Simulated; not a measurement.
Exchange energies: the exact (Fock) value of the Kohn-Sham orbitals and density-functional approximations, in hartree. Species: Zn [Ar] 3d10 4s2; B3+ [He]; P4+ [Ne] 3s1. Calculated with a radial shooting solver on a logarithmic mesh with Libxc functionals: non-relativistic Kohn-Sham, r2SCAN, spin-polarised, spherical densities, point nucleus; meta-GGA in the generalised Kohn-Sham scheme. Every spin shell is full or empty, so the densities are truly spherical. Functionals are evaluated on that one density, not self-consistently.

| functional | Zn | B3+ | P4+ |
|---|---|---|---|
| exact | -69.4940 | -2.89799 | -21.3189 |
| LDA | -65.571 | -2.4900 | -19.528 |
| PBEsol | -67.860 | -2.7219 | -20.533 |
| RPBE | -69.661 | -2.8963 | -21.320 |
| PW86 | -69.865 | -2.8993 | -21.418 |
| G96 | -69.940 | -2.8937 | -21.332 |
| EV93 | -69.876 | -3.0177 | -21.619 |
| TPSS | -69.718 | -2.9026 | -21.365 |
| r2SCAN | -69.665 | -2.9030 | -21.326 |
| MS2 | -69.462 | -2.9047 | -21.344 |
| Tao-Mo | -69.321 | -2.9048 | -21.292 |
| TASK | -67.801 | -2.9030 | -20.727 |

Time and hardware: 3 timed runs behind this took 0.12 to 0.27 s of wall time each, on one thread (processor not recorded).
